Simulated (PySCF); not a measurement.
# Lr⁺: excitation energy

Lr⁺ [Rn] 5f14 7s2 (1S) → Lr⁺ [Rn] 5f13 6d1 7s2 (high-spin determinant), as a difference of total energies. All numbers are calculated (PySCF 2.14, scalar relativity by spin-free X2C-1e, in cc-pVDZ-X2C (9s8p6d4f1g, 100 functions)). Correlated levels: valence: [Xe] 4f14 5d10 frozen; valence and next inner shell: [Kr] 4d10 4f14 frozen. The calculations carry no spin-orbit coupling.

```json
{"method": "UHF", "excitation energy (eV)": "10.803"}
{"method": "MP2 (valence)", "excitation energy (eV)": "13.330"}
{"method": "SCS-MP2 (valence)", "excitation energy (eV)": "13.018"}
{"method": "MP2 (valence and next inner shell)", "excitation energy (eV)": "13.087"}
{"method": "SCS-MP2 (valence and next inner shell)", "excitation energy (eV)": "12.770"}
```

Q: How much does correlation contribute at MP2 (valence and next inner shell)?

A: 13.087 − (10.803) = 2.284 eV, measured against UHF.

One determinant can mix LS terms or lose the atom's symmetry, so its energy needn't be that of a pure term.
